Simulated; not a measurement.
Born–Oppenheimer molecular dynamics of ClF₂HSi (5 atoms, charge 0, multiplicity 1). It starts at the highest image of a converged band. Of that band: Neighbouring images differ by up to 1.2 eV, so the band resolves the path poorly. A vibrational analysis at the climbing image gives one clearly imaginary mode, 809i cm⁻¹: a first-order saddle point.

All numbers below come from an electronic-structure code, RKS PBE/def2-SVP.

```yaml
ensemble: NVE (velocity Verlet)
time_step: 0.5 fs
steps_asked: 200
starting_velocities_drawn_for: 300 K
seed: 11770
```

Frames 0.5 fs apart, positions in Å, forces in eV/Å.

Velocities at 0 fs (Å/ps):

```
Si 0.58 0.52 -4.77
Cl -0.56 0.67 1.95
H 12.18 20.36 -17.70
F 2.04 -1.00 3.47
F -2.50 -2.10 0.88
```

```xyz
5
Properties=species:S:1:pos:R:3:forces:R:3 time_fs=0 energy_less_start_eV=0.000 T=300
Si 0.183 0.000 -0.436 0.04 0.00 -0.02
Cl 1.196 0.000 1.849 0.02 0.00 0.04
H 1.647 0.000 0.294 -0.03 0.00 -0.02
F -0.799 1.298 -0.347 -0.01 -0.02 0.00
F -0.799 -1.298 -0.347 -0.01 0.02 0.00
5
Properties=species:S:1:pos:R:3:forces:R:3 time_fs=0.5 energy_less_start_eV=0.000 T=299
Si 0.183 0.000 -0.439 0.05 -0.06 0.07
Cl 1.196 0.000 1.849 0.02 0.00 -0.03
H 1.654 0.010 0.285 -0.09 -0.01 -0.01
F -0.798 1.298 -0.346 -0.02 0.00 -0.01
F -0.800 -1.299 -0.347 0.04 0.07 -0.02
5
Properties=species:S:1:pos:R:3:forces:R:3 time_fs=1 energy_less_start_eV=0.002 T=295
Si 0.184 0.001 -0.441 0.07 -0.12 0.17
Cl 1.195 0.001 1.850 0.02 0.01 -0.11
H 1.659 0.020 0.276 -0.15 -0.03 0.00
F -0.797 1.297 -0.344 -0.03 0.01 -0.02
F -0.801 -1.300 -0.346 0.10 0.13 -0.03
5
Properties=species:S:1:pos:R:3:forces:R:3 time_fs=1.5 energy_less_start_eV=0.004 T=289
Si 0.184 0.001 -0.443 0.08 -0.18 0.26
Cl 1.195 0.001 1.851 0.02 0.01 -0.18
H 1.665 0.030 0.267 -0.21 -0.04 0.00
F -0.795 1.296 -0.342 -0.04 0.03 -0.03
F -0.802 -1.301 -0.346 0.15 0.18 -0.05
5
Properties=species:S:1:pos:R:3:forces:R:3 time_fs=2 energy_less_start_eV=0.007 T=281
Si 0.184 0.001 -0.446 0.09 -0.23 0.35
Cl 1.195 0.001 1.852 0.02 0.02 -0.24
H 1.670 0.040 0.258 -0.26 -0.06 0.01
F -0.794 1.296 -0.340 -0.04 0.04 -0.05
F -0.803 -1.302 -0.346 0.20 0.23 -0.07
5
Properties=species:S:1:pos:R:3:forces:R:3 time_fs=2.5 energy_less_start_eV=0.011 T=271
Si 0.185 0.001 -0.448 0.09 -0.28 0.43
Cl 1.194 0.002 1.853 0.01 0.02 -0.30
H 1.674 0.050 0.249 -0.30 -0.07 0.01
F -0.793 1.296 -0.339 -0.05 0.05 -0.06
F -0.805 -1.303 -0.345 0.25 0.28 -0.08
5
Properties=species:S:1:pos:R:3:forces:R:3 time_fs=3 energy_less_start_eV=0.015 T=260
Si 0.185 0.001 -0.450 0.09 -0.33 0.52
Cl 1.194 0.002 1.854 0.01 0.03 -0.36
H 1.678 0.060 0.240 -0.34 -0.09 0.01
F -0.792 1.295 -0.337 -0.06 0.06 -0.07
F -0.806 -1.304 -0.345 0.30 0.32 -0.10
5
Properties=species:S:1:pos:R:3:forces:R:3 time_fs=3.5 energy_less_start_eV=0.020 T=249
Si 0.185 0.002 -0.452 0.09 -0.37 0.60
Cl 1.194 0.002 1.855 0.01 0.03 -0.41
H 1.681 0.069 0.232 -0.37 -0.10 0.01
F -0.791 1.295 -0.335 -0.07 0.07 -0.08
F -0.807 -1.305 -0.344 0.34 0.37 -0.12
5
Properties=species:S:1:pos:R:3:forces:R:3 time_fs=4 energy_less_start_eV=0.025 T=237
Si 0.186 0.002 -0.455 0.08 -0.41 0.68
Cl 1.194 0.003 1.856 0.00 0.03 -0.46
H 1.683 0.079 0.223 -0.39 -0.12 0.01
F -0.791 1.294 -0.334 -0.07 0.08 -0.09
F -0.808 -1.306 -0.344 0.39 0.41 -0.13
5
Properties=species:S:1:pos:R:3:forces:R:3 time_fs=4.5 energy_less_start_eV=0.029 T=225
Si 0.186 0.002 -0.457 0.06 -0.45 0.75
Cl 1.193 0.003 1.857 -0.01 0.04 -0.51
H 1.683 0.088 0.214 -0.41 -0.13 0.00
F -0.790 1.294 -0.332 -0.08 0.09 -0.10
F -0.809 -1.307 -0.344 0.43 0.45 -0.15
5
Properties=species:S:1:pos:R:3:forces:R:3 time_fs=5 energy_less_start_eV=0.034 T=214
Si 0.186 0.002 -0.459 0.04 -0.48 0.82
Cl 1.193 0.003 1.858 -0.02 0.04 -0.55
H 1.683 0.096 0.205 -0.41 -0.14 0.00
F -0.789 1.293 -0.330 -0.08 0.10 -0.11
F -0.810 -1.307 -0.343 0.47 0.49 -0.17
5
Properties=species:S:1:pos:R:3:forces:R:3 time_fs=5.5 energy_less_start_eV=0.038 T=203
Si 0.187 0.002 -0.461 0.01 -0.51 0.89
Cl 1.193 0.004 1.858 -0.03 0.04 -0.58
H 1.683 0.105 0.196 -0.41 -0.16 0.00
F -0.788 1.293 -0.329 -0.08 0.11 -0.13
F -0.811 -1.308 -0.343 0.51 0.52 -0.18
```

Of the whole run (100 fs, mean temperature of the second half 3286 K): The conserved energy stayed within 0.57 meV per atom of its start (net change 0.33 meV per atom), so the integration is sound. The kinetic energy rose, since the run started high on the potential surface and went downhill. A run of 0.1 ps of so small a system gives no equilibrium averages. The orbitals stay closed-shell, which can raise the energy where a bond breaks towards radicals; this wasn't checked here.

Run time: 4.3 min on 1 thread of AMD EPYC 7R43 64-Core Processor (Zen 3), on a shared host, peak memory 0.12 GiB.
